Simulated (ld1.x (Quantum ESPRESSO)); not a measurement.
LDA (PZ) PAW dataset for Tm (Z = 69), scalar-relativistic all-electron reference.

ld1.x (Quantum ESPRESSO) 7.5 input, shortened:

```
&input
   title='Tm', zed=69., rel=1, dft='PZ', iswitch=3,
   config='[Xe] 4f13 5d0 6s1 6p1'
 /
 &inputp
   pseudotype=3, lpaw=.true., tm=.true., lloc=-2, rcloc=3.20,
   nlcc=.true., new_core_ps=.true., rcore=0.60,
   which_augfun='PSQ', rmatch_augfun=0.60
 /
8
6S  1  0   1.00   0.00  2.65  3.00  0.0
6S  1  0   0.00   0.15  2.65  3.00  0.0
6P  2  1   1.00   0.00  3.80  4.35  0.0
6P  2  1   0.00   1.60  3.80  4.35  0.0
5D  3  2   0.00   0.00  2.10  2.85  0.0
5D  3  2   0.00   0.50  2.10  2.85  0.0
4F  4  3  13.00   0.00  0.75  1.00  0.0
4F  4  3   0.00   0.10  0.75  1.00  0.0
 &test
   configts(1)='4f13 5d0 6s1 6p1'
 /
```

All-electron outer shells of the reference configuration (LDA (PZ), scalar-relativistic, ld1.x):

| shell | level (eV) | outermost node (bohr) | outermost maximum (bohr) |
| --- | --- | --- | --- |
| 5s | -55.15 | 0.59 | 1.10 |
| 5p | -28.65 | 0.64 | 1.26 |
| 6s | -4.95 | 1.49 | 3.17 |
| 4f | -4.88 | – | 0.49 |
| 5d | -2.07 | 0.72 | 2.05 |
| 6p | -1.86 | 1.83 | 4.50 |

Task: Does the generator finish with these settings?

Result: No. ld1.x (Quantum ESPRESSO) 7.5 stopped with "find_q: too many iterations": no Bessel wave vectors were found for the pseudised augmentation function at its matching radius.

Cost: the calculation behind this lasted 0.21 s of wall time on one thread (processor not recorded).
